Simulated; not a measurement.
Reaction (cleavage of the Si–B bond): `[SiH3]B1CN1` + `[SiH3]C[AsH2]` → `[SiH3]C[AsH][SiH3]` + `B1CN1`

Isolated molecules relaxed with PBE0-D4/def2-TZVP; ΔE leaves out vibrations. CCSD(T)/CBS is the MP2 limit (def2-TZVPP, def2-QZVPP) plus CCSD(T) − MP2 in def2-TZVPP, frozen cores. This one scheme is used for every species. DFT in def2-TZVPP. For As outer-core shells are correlated without core-valence functions, which leaves a few kJ/mol of doubt a bond. Scalar relativity is left out up to krypton. Each species was taken in one conformer, which may not be the lowest.

```json
{"level": "r2SCAN-D4", "ΔE (kcal/mol)": "-6.2"}
{"level": "ωB97X-V", "ΔE (kcal/mol)": "-6.0"}
```

(1) What does CCSD(T)/CBS give? (Estimate.)

Largest T1 diagnostic among the species: 0.014.

Answers

(1) Computed: -6.8 kcal/mol. The listed levels differ from it by 0.6, 0.8 kcal/mol.

The D4 term adds −1.0 kcal/mol with B3LYP and −0.5 kcal/mol with PBE0; it sums over pairs of atoms, weighted by their polarisabilities, and B3LYP, whose exchange is more repulsive, gets the larger term.

B3LYP here is the variant with VWN-RPA as its local correlation; programs differ in this.

CCSD(T)/CBS has its own doubt, a few kJ/mol and more with outer-core shells, so smaller differences from it don't rank the levels.

Wall times of runs on species here (7 to 13 atoms): PBE0-D4/def2-TZVPP single point (4 runs), 1.1 to 6 s each on 2 to 4 threads; CCSD(T)/def2-QZVPP single point, 8.6 min on 2 threads. They ran on Arm Neoverse V1 or Intel Xeon Platinum 8581C. The hosts were shared, and the program was a development build.
